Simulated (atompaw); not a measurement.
## Pseudopotential generation for Fr: PAW (atompaw), PBE, scalar-relativistic.

atompaw 4.2.0.5 input, output lines left out:

```
Fr 87
GGA-PBE scalarrelativistic loggrid 2001 logderivrange -3 5 201
7 7 6 4 0 0
7 0 0
7 1 0
6 2 0
0 0 0
c
c
c
c
c
c
v
c
c
c
c
v
v
c
c
c
v
c
2
3.00 2.45 2.20 2.55
y
3.75
n
n
y
5.05
n
bloechl besselshape
3 0.5 ultrasoft
```

All-electron outer shells of the reference configuration (PBE, scalar-relativistic, ld1.x):

| shell | level (eV) | outermost node (bohr) | outermost maximum (bohr) |
| --- | --- | --- | --- |
| 6s | -33.74 | 0.88 | 1.58 |
| 6p | -17.41 | 1.01 | 1.93 |
| 7s | -5.94 | 2.10 | 4.14 |
| 6d | -4.06 | 1.28 | 3.27 |
| 7p | -3.34 | 2.70 | 5.52 |

What the tests gave:

```
Cutoffs needed                                           : 30 Ry and 40 Ry (the cutoffs (Ry, on a coarse ladder) from which the occupation-weighted sum of valence levels, in a spherical-Bessel basis at the reference potential, stays within 10 and 1 mRy of its value at 400 Ry)
Ghost test                                               : ghost states, extra bound levels that the all-electron valence spectrum of the same l lacks: s at -99.3 eV, s at -13.8 eV; a true bound ghost makes a file unfit for plane-wave use (spherical-Bessel basis up to 400 Ry, 20 bohr box)
Lowest eigenvalue of the overlap operator                : 0.31 (p channel)
Overlap eigenvalues printed by atompaw (projector basis) : 0.116, 0.179, 0.247, 1.67, 4.51, 92.2
Warning                                                  : the pseudo core plus compensation charge is negative at some radii, so no UPF file was written
Share of each valence orbital outside the PAW sphere     : 7s 89 %, 6p 15 %, 7p 95 %, 6d 73 %
```

Generation and tests took about 6.9 s on one core of a shared server CPU.
